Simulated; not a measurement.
Isolated molecules relaxed with PBE0-D4/def2-TZVP; ΔE leaves out vibrations. CBS: MP2 limit from def2 TZ/QZ plus the TZ coupled-cluster correction, frozen cores. This one scheme is used for every species. Functionals use def2-TZVPP. B3LYP here is the variant with VWN-RPA as its local correlation; programs differ in this. def2 core potentials past Kr. For Zr outer-core shells are correlated without core-valence functions, which leaves a few kJ/mol of doubt a bond. Each species was taken in one conformer, which may not be the lowest.

Reaction (formal exchange of groups at a Zr–O bond): `CC[O][Zr]([OH])([Cl])[O]C` + CH₄ → `C[O][Zr]([CH3])([OH])[Cl]` + `CCO`

`CC[O][Zr]([OH])([Cl])[O]C`:

```xyz
17

C    -1.389    2.530   -0.462
C     0.010    2.193    0.005
O     0.077    0.901    0.528
Zr   -0.002   -0.913    1.102
O    -1.816   -1.535    1.061
Cl    0.862   -1.054    3.325
O     1.083   -1.976   -0.048
C     1.852   -2.680   -0.967
H    -1.422    3.547   -0.861
H    -1.709    1.842   -1.248
H    -2.098    2.462    0.366
H     0.331    2.900    0.780
H     0.720    2.278   -0.827
H    -2.692   -1.869    0.900
H     2.269   -2.004   -1.720
H     2.680   -3.185   -0.459
H     1.245   -3.436   -1.476
```

CH₄:

Z-matrix (Å, degrees):
```
C
H 1 1.090
H 1 1.090 2 109.5
H 1 1.090 2 109.5 3 -120.0
H 1 1.090 2 109.5 3 120.0
```

`C[O][Zr]([CH3])([OH])[Cl]`:

```xyz
13

C    -0.552   -1.485    1.941
O    -0.474   -0.687    0.804
Zr   -0.445    0.237   -0.852
C     1.083    1.820   -0.577
O     0.182   -0.839   -2.303
Cl   -2.521    1.308   -1.295
H     0.137   -1.116    2.707
H    -0.286   -2.521    1.704
H    -1.567   -1.469    2.349
H     1.180    2.424   -1.486
H     0.803    2.489    0.245
H     2.068    1.399   -0.347
H     0.394   -1.559   -2.890
```

`CCO`:

```xyz
9

C    -0.631   -0.049   -0.659
C     0.297    0.410    0.445
O     0.788   -0.658    1.230
H    -1.029    0.806   -1.212
H    -1.468   -0.616   -0.246
H    -0.105   -0.689   -1.374
H    -0.236    1.062    1.141
H     1.126    0.997    0.024
H     1.257   -1.264    0.651
```

```
             level  ΔE (kJ/mol)  difference from CCSD(T)/CBS
            PBE-D4        184.4                         -3.7
         r2SCAN-D4        190.6                          2.5
           PBE0-D4        184.6                         -3.5
          B3LYP-D4        194.7                          6.6
           ωB97X-V        191.3                          3.2
           ωB97M-V        187.5                         -0.6
            B2PLYP        195.2                          7.1
               PBE        182.0                         -6.1
            r2SCAN        189.4                          1.3
              PBE0        182.2                         -5.9
             B3LYP        191.1                          3.0
     HF/def2-TZVPP        197.2                          9.1
    MP2/def2-TZVPP        196.0                          7.9
SCS-MP2/def2-TZVPP        196.1                          8.0
   CCSD/def2-TZVPP        190.2                          2.1
CCSD(T)/def2-TZVPP        191.3                          3.2
     HF/def2-QZVPP        197.5                          9.4
    MP2/def2-QZVPP        194.3                          6.2
SCS-MP2/def2-QZVPP        194.3                          6.2
      HF/CBS(def2)        197.5                          9.4
     MP2/CBS(def2)        192.8                          4.7
    CCSD/CBS(def2)        187.0                         -1.1
       CCSD(T)/CBS        188.1                            0
```

Largest T1 diagnostic among the species: 0.016.

The D4 term adds +3.6 kJ/mol with B3LYP and +2.4 kJ/mol with PBE0; it sums over pairs of atoms, weighted by their polarisabilities, and B3LYP, whose exchange is more repulsive, gets the larger term.

CCSD(T)/CBS has its own doubt, a few kJ/mol and more with outer-core shells, so smaller differences from it don't rank the levels.

Wall times of runs on species here (5 to 17 atoms): PBE0-D4/def2-TZVPP single point (4 runs), 0.25 to 3.2 s each on 2 threads, plus one NVIDIA H100 GPU for 2 of the runs; B3LYP-D4/def2-TZVPP single point (4 runs), 0.4 to 4.2 s each on 2 threads, plus one NVIDIA H100 GPU for 2 of the runs; wB97X-V/def2-TZVPP single point (4 runs), 0.75 to 5.5 s each on 2 threads, plus one NVIDIA H100 GPU for 2 of the runs; B97M-V/def2-TZVPP single point (3 runs), 1 to 5.5 s each on 2 threads, plus one NVIDIA H100 GPU for one of the runs; CCSD(T)/def2-TZVPP single point (4 runs), 0.55 to 30 s each on 2 threads, plus one NVIDIA H100 GPU for 2 of the runs; PBE0-D4/def2-TZVP relaxation (4 runs), 0.85 s to 2 min each on 2 threads, plus one NVIDIA H100 GPU for 2 of the runs. The processor was AMD EPYC 7R13 (where recorded). Some hosts and some GPUs were shared, and the program was a development build.
